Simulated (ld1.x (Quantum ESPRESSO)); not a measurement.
**silicon (Si): RRKJ pseudisation with PBEsol, scalar-relativistic reference atom.**

Input for ld1.x (Quantum ESPRESSO) 7.5:

```
&input
   title='Si', zed=14., rel=1, dft='PBESOL', iswitch=3,
   config='[Ne] 3s1.5 3p2.5 3d-2',
   nld=3, rlderiv=0.60, eminld=-12.0, emaxld=5.0, deld=0.04
 /
 &inputp
   pseudotype=2, tm=.false., lloc=-1, rcloc=0.40,
   nlcc=.false.,
   file_pseudopw='Si.UPF', file_wfcaegen='ae.wfc', file_wfcncgen='nc.wfc', file_beta='beta', file_chi='chi'
 /
3
2S  1  0   2.00   0.00  0.55  0.55  0.0
2P  2  1   6.00   0.00  0.50  0.50  0.0
3D  3  2  -2.00   0.35  0.45  0.45  0.0
 &test
   configts(1)='2s2 2p6 3s1.5 3p2.5'
 /
```

Command:

```bash
ld1.x < Si.in > Si.out
```

Resulting log (shortened: banner, matrices, multipoles, cross overlaps and the repeated all-electron block are left out):

```
[... start of the log left out ...]
     Eh   =     263.377109 Ry,     131.688555 Ha,    3583.428126 eV
     Exc  =     -40.134937 Ry,     -20.067469 Ha,    -546.063642 eV

     normalization and overlap integrals

     s(1S/1S) =  1.000000  <r> =   0.1114  <r2> =    0.0167  r(max) =   0.0723
     s(2S/2S) =  1.000000  <r> =   0.5687  <r2> =    0.3866  r(max) =   0.4543
     s(2P/2P) =  1.000000  <r> =   0.5378  <r2> =    0.3651  r(max) =   0.3861
     s(3S/3S) =  1.000000  <r> =   2.1510  <r2> =    5.3882  r(max) =   1.7744
     s(3P/3P) =  1.000000  <r> =   2.7460  <r2> =    9.0488  r(max) =   2.1403

     ------------------------ End of All-electron run ------------------------

     --------------------- Generating NC pseudopotential ---------------------

      Generating local potential from pseudized AE potential:
      Matching radius rcloc =   0.4000

      Local pseudo, rcloc= 0.401 Estimated cut-off energy=   146.39 Ry

      Wfc   2S  rcut= 0.555  Estimated cut-off energy=      407.80 Ry
      This function has    0 nodes for 0 < r <    0.555

      Wfc   2P  rcut= 0.502  Estimated cut-off energy=      695.89 Ry
      This function has    0 nodes for 0 < r <    0.502

      Wfc   3D  rcut= 0.454  Estimated cut-off energy=     1074.10 Ry
      This function has    0 nodes for 0 < r <    0.454
      l=   2 integral=    0.000027464 r(ikk)     0.514758547

 %%%%%%%%%%%%%%%%%%%%%%%%%%%%%%%%%%%%%%%%%%%%%%%%%%%%%%%%%%%%%%%%%%%%%%%%%%%%%%
     Error in routine compute_chi (1):
     chi too large beyond r_c
 %%%%%%%%%%%%%%%%%%%%%%%%%%%%%%%%%%%%%%%%%%%%%%%%%%%%%%%%%%%%%%%%%%%%%%%%%%%%%%

     stopping ...
```

The run stopped because the function χ = (ε − T − V_loc)φ does not vanish beyond the cutoff radius.

The run took about 0.07 s on one core of a shared server CPU.
